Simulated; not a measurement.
Reactions of CH$_{5}$FSeSi, SMILES `C[SiH](F)[SeH]`.

Gas-phase electronic energies from the program, PBE0-D4/def2-TZVP geometries. CCSD(T)/CBS adds triple-zeta CCSD(T) − MP2 to the extrapolated MP2 energy (def2 sets, frozen cores). This one scheme is used for every species, atoms too. DFT in def2-TZVPP. No spin–orbit coupling; open shells (•) take unrestricted orbitals. Elements past krypton have def2 core potentials. For In, Se outer-core shells are correlated without core-valence functions, so the limit isn't a true one: a few kJ/mol of doubt a bond, and 10 to 20 or more in all where bonds break to atoms. Scalar relativity is left out up to krypton. One conformer a species, not always the lowest.

```csv
reaction,PBE-D4 (kcal/mol),CCSD/CBS(def2) (kcal/mol),PBE0-D4 (kcal/mol)
`C[SiH](F)[SeH]` + H₂ → `F[SiH2][SeH]` + CH₄,-2.9,-4.3,-3.4
`C[SiH](F)[SeH]` + NH₃ → `C[SiH](N)[SeH]` + H–F,20.4,20.8,19.9
`C[SiH](F)[SeH]` → `[CH2]` (triplet) + `F[SiH2][SeH]`,118.4,114.1,116.5
`C[SiH](F)[SeH]` + `[OH]`• → `C[Si](F)[SeH]`• + H₂O,-33.6,-26.4,-28.8
`C[SiH](F)[SeH]` → H• + `C[Si](F)[SeH]`•,90.2,98.6,92.1
`C[SiH](F)[SeH]` + `[Cl][InH][Cl]` → `[Cl][In]([Cl])[SeH]` + `C[SiH2]F`,-7.2,-9.2,-7.6
`C[SiH](F)[SeH]` + NH₃ → `N[SiH](F)[SeH]` + CH₄,-13.5,-15.1,-14.2
`C[SiH](F)[SeH]` + H₂S → `C[SiH](S)[SeH]` + H–F,16.4,19.3,16.6
`C[SiH](F)[SeH]` + `BBO` → `BBO[SiH](C)F` + H₂Se,-6.0,-10.3,-7.2
`C[SiH](F)[SeH]` + `OPO` → `OP(O)[SeH]` + `C[SiH2]F`,7.6,10.9,9.3
```

Task: Give the CCSD(T)/CBS values in the same order. (Estimate.)

Result: Computed: -3.4, 20.5, 116.9, -28.1, 98.5, -9.1, -14.8, 18.3, -9.6, 10.3 kcal/mol.

Largest T1 diagnostic: 0.013, for `BBO`.

Wall times of runs on species here (2 to 13 atoms): PBE-D4/def2-TZVPP single point (22 runs), 0.1 to 4.6 s each on 2 to 4 threads; PBE0-D4/def2-TZVP vibrational analysis (20 runs), 0.15 s to 3.7 min each on 2 to 4 threads, plus one NVIDIA H100 GPU for one of the runs. They ran on various AMD EPYC, Arm Neoverse and Intel Xeon processors (where recorded). Some hosts and some GPUs were shared, and the program was a development build.
